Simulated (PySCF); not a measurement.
Isomers of C7H11ClSi, mass 158.032 u with the commonest isotopes. Theory: PBE0/pcSseg-1 in PySCF (dipole) on a GFN2-xTB geometry, gas phase. One conformer each, none proved a minimum here; rigid rotors.

Task: Order these by out-of-plane moment Σ m c² = (Ia + Ib − Ic)/2, smallest first.
A. `[CH2:1]=[CH:2][SiH2:3][C@@:4]([CH3:5])([Cl:6])[C:7]#[C:8][CH3:9]` with C1–C2–Si3–C4 128°, C2–Si3–C4–C5 -179°
B. `[CH2:1]=[C:2]1[CH2:3][C@@H:4]1[C:5]1([Cl:6])[CH2:7][SiH2:8][CH2:9]1` with C3–C4–C5–Cl6 -163°, C1–C2–C3–C4 -178°, C2–C3–C4–C5 111°, C4–C5–C7–Si8 109°, C5–C7–Si8–C9 10°
C. `[CH2:1]=[C:2]1[SiH2:3][CH2:4][C@H:5]1[C:6]1([Cl:7])[CH2:8][CH2:9]1` with C4–C5–C6–Cl7 -70°, C1–C2–Si3–C4 -163°, C2–Si3–C4–C5 -6°, Si3–C4–C5–C6 -112°, C5–C6–C8–C9 -111°
D. `[CH2:1]=[CH:2][C@@H:3]1[CH:4]=[CH:5][CH2:6][CH2:7][Si@@H:8]1[Cl:9]` with C1–C2–C3–C4 -139°, C2–C3–C4–C5 -171°, C4–C5–C6–C7 57°, C5–C6–C7–Si8 -55°, C6–C7–Si8–Cl9 131°
E. `[CH:1]#[C:2][C@@H:3]1[CH2:4][SiH2:5][CH2:6][CH2:7][C@H:8]1[Cl:9]` with C2–C3–C4–Si5 -68°, C3–C4–Si5–C6 -45°, C4–Si5–C6–C7 46°, Si5–C6–C7–C8 -57°

Result: D (69.60 u·Å²), B (76.28 u·Å²), C (77.16 u·Å²), E (111.10 u·Å²), A (131.80 u·Å²).

Task: Order these by rotational constant A, smallest first.
A. `[CH:1]#[C:2][C@@H:3]1[CH2:4][SiH2:5][CH2:6][CH2:7][C@H:8]1[Cl:9]` with C2–C3–C4–Si5 -68°, C3–C4–Si5–C6 -45°, C4–Si5–C6–C7 46°, Si5–C6–C7–C8 -57°
B. `[CH2:1]=[CH:2][C@@H:3]1[CH:4]=[CH:5][CH2:6][CH2:7][Si@@H:8]1[Cl:9]` with C1–C2–C3–C4 -139°, C2–C3–C4–C5 -171°, C4–C5–C6–C7 57°, C5–C6–C7–Si8 -55°, C6–C7–Si8–Cl9 131°
C. `[CH2:1]=[CH:2][SiH2:3][C@@:4]([CH3:5])([Cl:6])[C:7]#[C:8][CH3:9]` with C1–C2–Si3–C4 128°, C2–Si3–C4–C5 -179°
D. `[CH2:1]=[C:2]1[SiH2:3][CH2:4][C@H:5]1[C:6]1([Cl:7])[CH2:8][CH2:9]1` with C4–C5–C6–Cl7 -70°, C1–C2–Si3–C4 -163°, C2–Si3–C4–C5 -6°, Si3–C4–C5–C6 -112°, C5–C6–C8–C9 -111°
E. `[CH2:1]=[C:2]1[CH2:3][C@@H:4]1[C:5]1([Cl:6])[CH2:7][SiH2:8][CH2:9]1` with C3–C4–C5–Cl6 -163°, C1–C2–C3–C4 -178°, C2–C3–C4–C5 111°, C4–C5–C7–Si8 109°, C5–C7–Si8–C9 10°

Result: C (1230 MHz), B (1331 MHz), A (1429 MHz), E (1484 MHz), D (1927 MHz).

Task: Order these by rotational constant C, smallest first.
A. `[CH:1]#[C:2][C@@H:3]1[CH2:4][SiH2:5][CH2:6][CH2:7][C@H:8]1[Cl:9]` with C2–C3–C4–Si5 -68°, C3–C4–Si5–C6 -45°, C4–Si5–C6–C7 46°, Si5–C6–C7–C8 -57°
B. `[CH2:1]=[C:2]1[SiH2:3][CH2:4][C@H:5]1[C:6]1([Cl:7])[CH2:8][CH2:9]1` with C4–C5–C6–Cl7 -70°, C1–C2–Si3–C4 -163°, C2–Si3–C4–C5 -6°, Si3–C4–C5–C6 -112°, C5–C6–C8–C9 -111°
C. `[CH2:1]=[CH:2][SiH2:3][C@@:4]([CH3:5])([Cl:6])[C:7]#[C:8][CH3:9]` with C1–C2–Si3–C4 128°, C2–Si3–C4–C5 -179°

Result: C (662.4 MHz), B (732.0 MHz), A (836.3 MHz).

```
                     SMILES  point group  Ia (u·Å²)  Ib (u·Å²)  Ic (u·Å²)      κ  μa (D)  μb (D)  μc (D)
 C=C1[SiH2]C[C@H]1C1(Cl)CC1           C1     262.22     582.50     690.41  -0.77    1.61    0.97    0.34
C#C[C@@H]1C[SiH2]CC[C@H]1Cl           C1     353.77     472.74     604.31  -0.21    1.22    0.22    0.76
C=C1C[C@@H]1C1(Cl)C[SiH2]C1           C1     340.58     490.16     678.18  -0.23    0.52    2.12    0.22
  C=C[C@@H]1C=CCC[Si@@H]1Cl           C1     379.66     457.81     698.26   0.25    1.41    0.88    0.82
  C=C[SiH2][C@@](C)(Cl)C#CC           C1     411.03     615.57     763.00  -0.44    0.92    1.38    1.25
```

Run times: 5 timed runs behind this (PBE0/pcSseg-1 NMR shielding; inputs of 20 atoms) took 89 s to 2.4 min of wall time each (median 1.7 min), on one thread of Arm Neoverse N1 or Intel Xeon at 2.5 GHz. The hosts were shared with other jobs, which can slow a run.
